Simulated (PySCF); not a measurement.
C6H6O. Atoms are numbered in the order given.

```xyz
13

C     -0.3961     2.8509     0.0000
C     -0.0845     1.6726     0.0000
C      0.2578     0.3056     0.0000
C     -0.3737    -0.8999     0.0000
C     -1.7626    -1.4025     0.0000
C      1.0048    -1.5085     0.0000
O      1.5737    -0.1587     0.0000
H     -0.6673     3.8906     0.0000
H     -1.9758    -2.0260     0.8864
H     -1.9758    -2.0260    -0.8864
H     -2.4730    -0.5625     0.0000
H      1.3141    -2.0578     0.9055
H      1.3141    -2.0578    -0.9055
```
Charge 0, spin multiplicity 1.

Geometry optimised at r2SCAN-D4/def2-SVP. This is a generated structure with no PubChem entry under its InChIKey; it may be hypothetical.

Level of theory: B3LYP/def2-TZVP (PySCF).

Atomic charges (e):

| atom | Mulliken | IAO |
|---|---|---|
| C1 | -0.09 | -0.21 |
| C2 | -0.02 | ? |
| C3 | 0.05 | 0.18 |
| C4 | -0.12 | ? |
| C5 | -0.33 | -0.42 |
| C6 | 0.04 | ? |
| O7 | -0.32 | -0.39 |
| H8 | 0.19 | ? |
| H9 | 0.12 | ? |
| H10 | 0.12 | ? |
| H11 | 0.13 | ? |
| H12 | 0.10 | 0.15 |
| H13 | 0.10 | 0.15 |

Problem. Complete the blanks. (Estimate from the structure and the level; the computed values follow.)

Solution. 
- C2, IAO: -0.04
- C4, IAO: -0.06
- C6, IAO: -0.04
- H8, IAO: 0.21
- H9, IAO: 0.15
- H10, IAO: 0.15
- H11, IAO: 0.16

Computed Mayer and Wiberg (Löwdin basis) orders of the bonds:
| bond | Mayer | Wiberg |
|---|---|---|
| C1–C2 | 2.88 | 2.86 |
| C2–C3 | 1.32 | 1.33 |
| C3–C4 | 1.70 | 1.65 |
| C4–C5 | 0.89 | 1.32 |
| C4–C6 | 1.07 | 1.15 |
| C3–O7 | 1.09 | 1.44 |
| C6–O7 | 0.97 | 1.31 |
| C1–H8 | 0.89 | 0.92 |
| C5–H9 | 0.97 | 0.89 |
| C5–H10 | 0.97 | 0.89 |
| C5–H11 | 0.98 | 0.89 |
| C6–H12 | 0.94 | 0.88 |
| C6–H13 | 0.94 | 0.88 |
